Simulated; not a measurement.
One change: `C[N]=[Mo]([OH])([F])([Cl])[Cl]` becomes `C[N]=[Mo]([F])([Cl])([Cl])[Cl]`.

PBE0-D4/def2-TZVP geometries, multiplicity 1. Each molecule was computed in one conformer, which needn't be the lowest.

Elements past krypton have def2 core potentials.

```json
{"property": "LUMO energy (PBE0/def2-TZVPP) / eV", "`C[N]=[Mo]([OH])([F])([Cl])[Cl]`": "-3.01"}
{"property": "size of the dipole moment (B3LYP/def2-TZVPP) / D", "`C[N]=[Mo]([OH])([F])([Cl])[Cl]`": "6.89"}
{"property": "HOMO energy (PBE/def2-TZVPP) / eV", "`C[N]=[Mo]([OH])([F])([Cl])[Cl]`": "-6.64"}
{"property": "HOMO–LUMO gap (PBE0/def2-TZVPP) / eV", "`C[N]=[Mo]([OH])([F])([Cl])[Cl]`": "4.97"}
{"property": "ideal-gas entropy at 298 K and 1 bar (rigid rotor, harmonic PBE0-D4/def2-TZVP) / J/(mol·K)", "`C[N]=[Mo]([OH])([F])([Cl])[Cl]`": "422"}
{"property": "HOMO energy (PBE0/def2-TZVPP) / eV", "`C[N]=[Mo]([OH])([F])([Cl])[Cl]`": "-7.99"}
```

Problem. Give the same properties after the change, and the shifts. (An estimate is asked.)

Solution. The program gave:
```json
{"property": "LUMO energy (PBE0/def2-TZVPP) / eV", "`C[N]=[Mo]([F])([Cl])([Cl])[Cl]`": "-4.51", "shift": "-1.50"}
{"property": "size of the dipole moment (B3LYP/def2-TZVPP) / D", "`C[N]=[Mo]([F])([Cl])([Cl])[Cl]`": "4.59", "shift": "-2.30"}
{"property": "HOMO energy (PBE/def2-TZVPP) / eV", "`C[N]=[Mo]([F])([Cl])([Cl])[Cl]`": "-7.21", "shift": "-0.57"}
{"property": "HOMO–LUMO gap (PBE0/def2-TZVPP) / eV", "`C[N]=[Mo]([F])([Cl])([Cl])[Cl]`": "4.03", "shift": "-0.94"}
{"property": "ideal-gas entropy at 298 K and 1 bar (rigid rotor, harmonic PBE0-D4/def2-TZVP) / J/(mol·K)", "`C[N]=[Mo]([F])([Cl])([Cl])[Cl]`": "442", "shift": "20"}
{"property": "HOMO energy (PBE0/def2-TZVPP) / eV", "`C[N]=[Mo]([F])([Cl])([Cl])[Cl]`": "-8.54", "shift": "-0.55"}
```

With PBE0 the HOMO falls by 0.55 eV and the LUMO falls by 1.50 eV, so the gap narrows by about 0.95 eV. PBE moves the HOMO by -0.57 eV and ωB97M-V by -0.53 eV. The zero-point energy changes by -34.8 kJ/mol with -3 modes. Dipoles are sizes alone; their direction can turn. Modes under 60 cm⁻¹, often nearly free rotors, make the harmonic entropy too high.

B3LYP here is the variant with VWN-RPA as its local correlation; programs differ in this.

Wall-clock times of runs on species here (10 to 11 atoms): B97M-V/def2-TZVPP single point (2 runs), 2.6 to 15 s each; PBE0-D4/def2-TZVPP single point (2 runs), 3.2 to 14 s each; wB97M-V/def2-TZVPP single point (2 runs), 3.4 to 17 s each; PBE0-D4/def2-TZVP relaxation (2 runs), 20 to 72 s each; PBE0-D4/def2-TZVP vibrational analysis (2 runs), 83 s to 2.1 min each. They ran on one NVIDIA H100 GPU, with 2 threads of AMD EPYC 7R13. The hosts and some GPUs were shared with other jobs. The program was a development build.
